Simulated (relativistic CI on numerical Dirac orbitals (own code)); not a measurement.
## Md LXXXII: what numerical and physical settings do to a radial Dirac CI calculation

Reference input:

```
atom Md  Z=101  charge=81  electrons=20
nucleus A=258  rms_radius_fm=5.8921
hamiltonian dirac-coulomb  breit=on  qed=on  c_scale=1
orbitals kli  potential=per-configuration
slater_scale 1
correlation none
mixing on
grid step=0.0125 r_max=2
scf mixing=0.4 start=green max_iterations=150 tolerance=2e-08 node_fill=0.05
configurations
  [Ar] 3d2
end
```

Computed lowest total energy -27505.47107 Ha, first excitation 311862.1 cm⁻¹, 9 SCF steps. Runs with settings changed; * marks those that are bad on purpose (the QED terms keep the true α when c is scaled):

```tsv
Changed	Outcome	Lowest level	ΔE (Ha)	First excitation (cm⁻¹)	SCF steps	Message
start potential bare, node fill of the KLI weights 0.2, SCF mixing 0.7	converged	3d2 3F_2	-0.0387	311616.4	8	
speed of light × 10	converged	3d2 3F_2	3500	16649.3	9	
SCF tolerance 0.0001	converged	3d2 3F_2	5.77e-05	311862.1	6	
grid step 0.04	converged	3d2 3F_2	0.000508	311862.1	8	
node fill of the KLI weights 5 *	converged	3d2 3F_2	-0.204	309782.8	9	
configuration list: repeat *	refused				0	a configuration is listed twice
```
